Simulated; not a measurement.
Species: Og. Configuration: [Rn] 5f14 6d10 7s2 7p6 (a chosen configuration; the ground configuration is not known).

Calculated with a radial shooting solver on a logarithmic mesh with Libxc functionals: non-relativistic Kohn-Sham, PBEsol, spin-unpolarised, spherical densities, point nucleus; relativity is left out, which matters for an element this heavy.

Energy parts (eV):
total: -1260510.04
kinetic: 1260300.18
electron-nucleus: -2982504.33
Hartree: 479226.52
exchange-correlation: -17532.41

Orbitals (lengths in bohr, moments of r in powers of bohr; <r^-3> diverges for s and p1/2):
orbital	occ.	eigenvalue (eV)	<1/r>	<r^2>	<r^-3>
1s	2	-168404.9	117.4	0.0002186	-
2s	2	-30749.75	28.13	0.003297	-
2p	6	-29989.13	28.19	0.002406	61100
3s	2	-8457.101	11.32	0.01915	-
3p	6	-8063.999	11.30	0.01727	14560
3d	10	-7328.020	11.28	0.01279	2718
4s	2	-2480.258	5.378	0.07924	-
4p	6	-2283.401	5.317	0.07769	4222
4d	10	-1912.403	5.201	0.07299	746.5
4f	14	-1388.079	5.037	0.06090	216.1
5s	2	-658.1127	2.704	0.2910	-
5p	6	-569.1841	2.627	0.3029	1247
5d	10	-406.0257	2.466	0.3307	201.3
5f	14	-192.1034	2.179	0.3989	47.41
6s	2	-132.4059	1.295	1.150	-
6p	6	-99.7470	1.212	1.300	289.0
6d	10	-45.2290	1.022	1.805	36.48
7s	2	-14.9085	0.5337	6.225	-
7p	6	-7.3314	0.4483	8.841	35.19

The highest occupied level is 7p at -7.331 eV. The density falls to 0.001 e/bohr^3 at r = 4.89 bohr.

The calculation behind this took 0.2 s on one thread (processor not recorded).
